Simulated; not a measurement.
PTCDA (C₂₄H₈O₆), 38 atoms. Hardware: 2 threads of AMD EPYC 7R13 on a shared host and a share (18 GiB) of an NVIDIA H100 80GB HBM3.

Single mean-field runs in def2-SVP, def2-TZVP are fitted with def2-universal-jkfit.

**Question.** How many basis functions does each of these runs have, and roughly what does it cost? LC-ωPBE (ω = 0.15 bohr⁻¹)/def2-SVP, charge 0 singlet, energy, from earlier orbitals; PBE0-D4/def2-TZVP, charge -1 doublet at the geometry of the charge 0 singlet, energy; LC-ωPBE (ω = 0.20 bohr⁻¹)/def2-SVP, charge -1 doublet at the geometry of the charge 0 singlet, energy, from earlier orbitals; PBE-D4/def2-TZVP, charge 1 doublet at the geometry of the charge 0 singlet, energy, from earlier orbitals; LC-ωPBE (ω = 0.30 bohr⁻¹)/def2-SVP, charge 1 doublet at the geometry of the charge 0 singlet, energy, from earlier orbitals; LC-ωPBE (ω = 0.30 bohr⁻¹)/def2-SVP, charge -1 doublet at the geometry of the charge 0 singlet, energy, from earlier orbitals; LC-ωPBE (ω = 0.20 bohr⁻¹)/def2-SVP, charge 1 doublet at the geometry of the charge 0 singlet, energy, from earlier orbitals; PBE0-D4/def2-TZVP, charge 0 triplet at the geometry of the charge 0 singlet, energy; r2SCANh-D4/def2-TZVP, charge 0 singlet, energy, from earlier orbitals; PBE-D4/def2-TZVP, charge 0 singlet, energy, from earlier orbitals; HF/6-31G, charge 0 singlet, energy; HF/STO-3G, charge 0 singlet, energy.

**Answer.** Other jobs shared the machine, so times can vary by a factor of up to 3.

```
                                                                                                                         run  functions  fitting or Cholesky vectors  wall time  peak host memory (GiB)
                                                                                         HF/STO-3G, charge 0 singlet, energy        158                         2311      2.7 s                    0.82
                                                                                          HF/6-31G, charge 0 singlet, energy        286                         3745      4.9 s                       1
                                         LC-ωPBE (ω = 0.15 bohr⁻¹)/def2-SVP, charge 0 singlet, energy, from earlier orbitals        460                         2406        6 s                    0.91
 LC-ωPBE (ω = 0.20 bohr⁻¹)/def2-SVP, charge 1 doublet at the geometry of the charge 0 singlet, energy, from earlier orbitals        460                         2406      8.5 s                    0.99
                                                           PBE-D4/def2-TZVP, charge 0 singlet, energy, from earlier orbitals        978                         2406      8.5 s                     1.1
 LC-ωPBE (ω = 0.30 bohr⁻¹)/def2-SVP, charge 1 doublet at the geometry of the charge 0 singlet, energy, from earlier orbitals        460                         2406        9 s                    0.98
                   PBE-D4/def2-TZVP, charge 1 doublet at the geometry of the charge 0 singlet, energy, from earlier orbitals        978                         2406       12 s                     1.3
                                                       r2SCANh-D4/def2-TZVP, charge 0 singlet, energy, from earlier orbitals        978                         2406       12 s                     1.2
LC-ωPBE (ω = 0.30 bohr⁻¹)/def2-SVP, charge -1 doublet at the geometry of the charge 0 singlet, energy, from earlier orbitals        460                         2406       13 s                    0.98
                                         PBE0-D4/def2-TZVP, charge 0 triplet at the geometry of the charge 0 singlet, energy        978                         2406       15 s                     1.7
                                        PBE0-D4/def2-TZVP, charge -1 doublet at the geometry of the charge 0 singlet, energy        978                         2406       15 s                     1.6
LC-ωPBE (ω = 0.20 bohr⁻¹)/def2-SVP, charge -1 doublet at the geometry of the charge 0 singlet, energy, from earlier orbitals        460                         2406       15 s                    0.98
```
